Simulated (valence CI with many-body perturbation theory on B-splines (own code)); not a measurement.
# Es XXVI: one-electron terms

Level of theory: relativistic CI+MBPT: six valence electrons over a frozen Dirac-Fock core [Xe] 4f14, a basis of 7 s, 7 p, 8 d, 6 f, 4 g, 1 h functions for each j, with the one-electron correlation potential Σ1, the two-electron term Σ2, the three-electron term Σ3, Breit, model QED; selected CI, second order for the rest, scaled by the run's own slope (own B-spline code, finite nucleus).

No measured levels were compared; by estimate terms of the open shell hold to 2 to 4 % of their energy, and close levels can change places. Not all symmetries were solved, so the list stops early. Among the levels kept, up to 550 cm⁻¹ of a level comes from second order outside the variational space, and about a tenth of that is noise between levels of different J, which matters for small intervals. Only levels of the ground parity were solved; by the run's estimate the other parity begins above the list, which can be wrong where configurations are misplaced.

These are the spectroscopic orbitals of the CI (the correlating ones are not listed), shaped by the core and the other valence electrons. h is the expectation value of the core's Dirac-Fock operator, without the valence repulsion; Σ1 is computed up to l = 3 at one energy for each symmetry, that of its lowest orbital but kept below the first core excitation, so for empty shells it is not the orbital's own correlation shift; Breit and QED include the response of the core.

```csv
Orbital,h (hartree),Σ1 (cm⁻¹),Breit (cm⁻¹),QED (cm⁻¹),⟨r⟩ (bohr)
6s1/2,-25.292,-14121,3477,2884,0.9957
7s1/2,-16.527,-5441,1832,1516,1.532
8s1/2,-11.682,-2821,1062,893,2.185
6p1/2,-23.843,-13134,5185,331,1.032
7p1/2,-15.741,-5407,2812,182,1.584
8p1/2,-11.205,-2878,1639,110,2.254
6p3/2,-22.136,-9424,2280,432,1.121
7p3/2,-14.829,-4219,1296,247,1.687
8p3/2,-10.656,-2330,921,151,2.374
5d3/2,-32.825,-19383,4601,-643,0.6705
6d3/2,-19.883,-8261,1978,-200,1.183
7d3/2,-13.562,-4071,1083,-105,1.793
5d5/2,-32.125,-17795,2574,-318,0.6883
6d5/2,-19.561,-8141,1194,-75.3,1.205
7d5/2,-13.384,-4050,683,-37.9,1.819
5f5/2,-26.227,-32096,606,-501,0.7543
6f5/2,-16.825,-9075,390,-195,1.325
5f7/2,-26.058,-27979,-221,-387,0.7618
6f7/2,-16.738,-8562,10.8,-145,1.333
5g7/2,-20.6,,-431,-211,0.8580
5g9/2,-20.587,,-674,-190,0.8597
```

Among the shells of the start configuration 5d6, Σ1 is largest in size for 5d3/2, where it is 0.27 % of h.

Lowest root of each symmetry, sizes in configuration state functions:

```csv
J,Parity,Roots,Reference,Variational,Second order,Change by selected CI (cm⁻¹),Change by second order (cm⁻¹)
0,even,5,9,27306,929424,-34537,-51
2,even,8,25,33388,4647506,-30093,-432
3,even,6,23,31667,6153658,-27592,-422
4,even,7,19,32779,6792817,-27938,-552
```

Cost: the run behind this took 38 min of wall time on one thread of Intel Xeon at 2.3 GHz. The host was shared with other jobs.
